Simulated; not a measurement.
Basis-set series for C4H13NSi (`CC(C)(C)N[SiH3]`). The species carries charge 0 and has multiplicity 1. All single points use the PBE0-D4/def2-TZVP geometry.

```csv
functional,basis,functions,energy (Eh),HOMO (eV),LUMO (eV)
PBE0-D4,def2-SVP,153,-503.89287,-6.58,1.02
PBE0-D4,def2-QZVPP,745,-504.25410,-6.74,0.25
ωB97M-V,def2-SVP,153,-504.10641,-8.90,2.76
ωB97M-V,def2-QZVPP,745,-504.48258,-9.07,1.48
```

Task: Give the rows for def2-TZVPP. (Estimate.)

Result: the program gave:
```csv
functional,basis,functions,energy (Eh),HOMO (eV),LUMO (eV)
PBE0-D4,def2-TZVPP,379,-504.23153,-6.72,0.51
ωB97M-V,def2-TZVPP,379,-504.46109,-9.05,2.02
```

Positive LUMOs are unbound and depend on the basis.

Wall times of runs on this molecule (19 atoms): PBE0-D4/def2-SVP single point, 2.7 s; PBE0-D4/def2-TZVP relaxation, 68 s. They ran on 4 threads of Arm Neoverse V2. The hosts were shared, and the program was a development build.
